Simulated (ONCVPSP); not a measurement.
**U (Z = 92) ONCV: all-electron and pseudo phase curves**

uranium (U), optimised norm-conserving Vanderbilt (ONCV), made with ONCVPSP 4.0.1 (PBE, fully relativistic). Core [Xe] 4f14 5d10, reference 5f3 6s2 6p6 6d1 7s1 7p1. Waves: 6s+7s: rc 2.45 bohr, ncon 4, nbas 8, qcut 5 1/bohr, 3 projectors, debl 1 Ha; 6p+7p: rc 2.70 bohr, ncon 4, nbas 8, qcut 4.7 1/bohr, 3 projectors, debl 1.5 Ha; 6d: rc 4.00 bohr, ncon 4, nbas 9, qcut 4.8 1/bohr, 2 projectors, debl 1.5 Ha; 5f: rc 1.75 bohr, ncon 4, nbas 8, qcut 10 1/bohr, 3 projectors, debl 0.7 Ha. Local part: polynomial inside 1.30 bohr (lpopt 1, dvloc0 1 Ha). Core correction: none.

Open shells are filled in proportion to 2j + 1.

The phase is arctan(r·R′/R) of the radial function R(r), unwrapped; energies in Ha, scanned from -3 to 5 Ha. A pole is an energy at which the radial function vanishes at the test radius. The pseudo phase is shifted by a multiple of π to meet the all-electron one at the reference energy, and phase errors are pseudo minus all-electron; the curves can meet again beyond the range given. Levels narrower than the energy grid can be missing from the lists of poles.

Question: For each channel, where are the poles, and over which energies does the pseudopotential scatter like the atom?

Answer:

```tsv
channel	radius (bohr)	reference energy (Ha)	poles, all-electron	poles, pseudo	unbroken range about the reference energy with phases within 0.05 rad	phase error 1 Ha above the reference energy (rad)
s	2.49	-0.19	-1.64, 2.80	-1.64, 2.81	the whole range	+0.000
p3/2	2.74	-0.06	-0.55, 3.12	-0.55, 3.12, 4.54	below 4.3	+0.000
p1/2	2.74	-0.08	-1.00, 2.51	-1.00, 2.51	below 4.2	+0.000
d5/2	4.07	-0.12	0.03, 1.46, 3.75	0.03, 1.46, 3.24, 4.37	below 2.2	-0.001
d3/2	4.07	-0.14	-0.01, 1.40, 3.66	-0.01, 1.40, 3.37, 4.51	below 2.2	-0.000
f7/2	1.78	-0.15	0.60	0.60	the whole range	-0.000
f5/2	1.78	-0.18	0.53	0.53	the whole range	-0.000
```

Note: no bound ghost flagged; GHOST(+) flagged for s at 46.9 eV, d5/2 at 94.7 eV, p3/2 at 122.4 eV, p1/2 at 148.4 eV.

Phases in the d5/2 channel:

```tsv
E (Ha)	all-electron	pseudo
-2.98	1.457	1.457
-2.54	1.446	1.446
-2.10	1.431	1.431
-1.66	1.409	1.409
-1.22	1.374	1.374
-0.78	1.300	1.300
-0.34	0.904	0.904
0.10	-1.666	-1.667
0.54	-3.158	-3.166
0.98	-4.551	-4.552
1.42	-4.704	-4.704
1.86	-4.815	-4.816
2.30	-5.277	-5.381
2.74	-7.621	-7.679
3.18	-7.781	-7.836
3.62	-7.840	-10.112
4.06	-7.887	-10.954
4.50	-7.955	-11.010
4.94	-8.252	-11.064
```

The phases are scanned on a grid, which can step over a narrow ghost, so a range of agreement may be shorter than given.

Cost: the ONCVPSP run behind this took 17 s (wall time) on one thread (processor not recorded).
